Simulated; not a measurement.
Input (CCSD(T)/def2-TZVPP):

Input:
```yaml
crystal:
  periodic: [false, false, false]
  atoms:
    - {symbol: W, position_ang: [-0.00000000, -0.00000000, -0.02254460]}
    - {symbol: H, position_ang: [0.00000000, 0.00000000, 1.66830005]}
basis:
  gaussian:
    orbitals: def2-TZVPP
magnetization: {spin_polarized: true, initial_magnetization: 3}
correlation: {method: ccsd_t, electrons: outside_noble_gas}
```

Output:

```
Functional definition: HF
integrals: 0.06 GiB planned
441 factors; integrals over basis functions are off by at most 1.3e-3 eV
mean field: 0.11 GiB planned
mean field evaluation 1: about -1818.2863 eV, gradient 1.2e1 eV
mean field evaluation 2: about -1818.2870 eV, gradient 1.2e1 eV
mean field evaluation 4: about -1819.2898 eV, gradient 1.7e0 eV
mean field evaluation 8: about -1819.3637 eV, gradient 3.2e-1 eV
mean field evaluation 16: about -1819.3891 eV, gradient 6.0e-4 eV
mean field evaluation 32: about -1819.6588 eV, gradient 6.5e-3 eV
mean field evaluation 64: about -1819.2867 eV, gradient 1.7e0 eV
mean field evaluation 96: about -1819.3856 eV, gradient 4.9e-1 eV
mean field evaluation 128: about -1819.1086 eV, gradient 1.6e0 eV
mean field evaluation 160: about -1819.1624 eV, gradient 7.2e-5 eV
mean field evaluation 192: about -1819.3765 eV, gradient 2.0e-3 eV
mean field evaluation 224: about -1819.6150 eV, gradient 2.1e-1 eV
mean field evaluation 256: about -1818.7852 eV, gradient 3.8e0 eV
mean field evaluation 288: about -1819.1623 eV, gradient 1.1e-1 eV
mean field evaluation 320: about -1819.6513 eV, gradient 1.4e-1 eV
mean field evaluation 352: about -1819.5538 eV, gradient 5.1e-1 eV
mean field evaluation 384: about -1819.6588 eV, gradient 1.6e-3 eV
mean field evaluation 416: about -1819.6588 eV, gradient 8.0e-3 eV
mean field evaluation 448: about -1819.6579 eV, gradient 3.5e-2 eV
mean field evaluation 480: about -1819.5752 eV, gradient 4.8e-1 eV
mean field evaluation 512: about -1819.3811 eV, gradient 1.7e-2 eV
mean field evaluation 544: about -1818.7304 eV, gradient 2.6e0 eV
mean field evaluation 576: about -1819.6588 eV, gradient 2.4e-3 eV
mean field evaluation 608: about -1819.6588 eV, gradient 6.0e-3 eV
mean field evaluation 640: about -1819.6581 eV, gradient 3.3e-2 eV
mean field evaluation 672: about -1819.6367 eV, gradient 4.0e-1 eV
mean field evaluation 704: about -1819.6588 eV, gradient 1.2e-3 eV
mean field evaluation 736: about -1818.6186 eV, gradient 6.7e-1 eV
mean field evaluation 768: about -1815.9157 eV, gradient 1.3e1 eV
mean field evaluation 800: about -1818.2686 eV, gradient 8.0e-1 eV
mean field evaluation 832: about -1818.4760 eV, gradient 9.3e-1 eV
mean field evaluation 864: about -1818.3422 eV, gradient 6.2e-1 eV
mean field evaluation 896: about -1818.4606 eV, gradient 1.6e0 eV
mean field evaluation 928: about -1819.0566 eV, gradient 1.2e0 eV
mean field evaluation 960: about -1819.3542 eV, gradient 2.0e0 eV
mean field evaluation 992: about -1818.2467 eV, gradient 1.3e0 eV
mean field evaluation 1024: about -1813.5271 eV, gradient 1.3e1 eV
mean field evaluation 1056: about -1819.3765 eV, gradient 5.6e-6 eV
mean field -1819.65877924 eV, -66.8712267281 hartree, gradient 5.7e-6 eV, S^2 4.564448; 23 other end points of the search recorded, 0 dependent functions left out
determinant -1819.65877924 eV, -66.8712267281 hartree, with singles and doubles -1823.54208342 eV, -67.0139355246 hartree
determinant -1819.62062865 eV, -66.8698247196 hartree, with singles and doubles -1823.57522418 eV, -67.0151534249 hartree
determinant -1819.38908426 eV, -66.8613156202 hartree, with singles and doubles -1823.45044472 eV, -67.0105678644 hartree
determinant -1819.37646710 eV, -66.8608519483 hartree, with singles and doubles -1823.15095222 eV, -66.9995617180 hartree
determinant -1819.16237017 eV, -66.8529840313 hartree, with singles and doubles -1823.24491605 eV, -67.0030148249 hartree
determinant -1818.93804806 eV, -66.8447403455 hartree, with singles and doubles -1823.11986739 eV, -66.9984193717 hartree
determinant -1818.81166512 eV, -66.8400958582 hartree, with singles and doubles -1823.09908883 eV, -66.9976557735 hartree
determinant -1819.65877924 eV, -66.8712267281 hartree, with singles and doubles -1823.56693549 eV, -67.0148488212 hartree
determinant -1819.62062865 eV, -66.8698247196 hartree, with singles and doubles -1823.57960949 eV, -67.0153145823 hartree
determinant -1819.38908426 eV, -66.8613156202 hartree, with singles and doubles -1823.39561381 eV, -67.0085528657 hartree
determinant -1819.37646710 eV, -66.8608519483 hartree, with singles and doubles -1823.15979110 eV, -66.9998865408 hartree
determinant -1819.16237017 eV, -66.8529840313 hartree, with singles and doubles -1823.35218812 eV, -67.0069570010 hartree
determinant -1818.93804806 eV, -66.8447403455 hartree, with singles and doubles -1823.29875843 eV, -67.0049934960 hartree
determinant -1818.81166512 eV, -66.8400958582 hartree, with singles and doubles -1823.28845651 eV, -67.0046149076 hartree
4 core orbitals not correlated
reference -1819.16237017 eV, -66.8529840313 hartree; 5, 2 occupied and 61, 64 virtual orbitals, 441 factors
second order -3.27804429 eV of doubles, -0.00000000 eV of singles
coupled cluster: 0.18 GiB planned
cycle   1  -4.18981807 eV  change   -1.2e-7 eV  update   2.3e-6
coupled cluster: 0.18 GiB planned
perturbative correction -0.64019438 eV, -0.0235267097 hartree
WARN: the results are in doubt because among natural orbitals the method converges to other amplitudes
Total energy: -1823.99238263 eV, -67.0304837151 hartree
In doubt: among natural orbitals the method converges to other amplitudes
```

The program attaches cautions to this result: other amplitudes.

The run is for the quartet of WH, whose ground state is a sextet. The reference determinant (-1819.162 eV) is a saddle point of the unrestricted Hartree-Fock energy, not the lowest solution found (-1819.659 eV, <S^2> 4.56). It is spin-contaminated: <S^2> is 4.76 against 3.75 for a pure state.
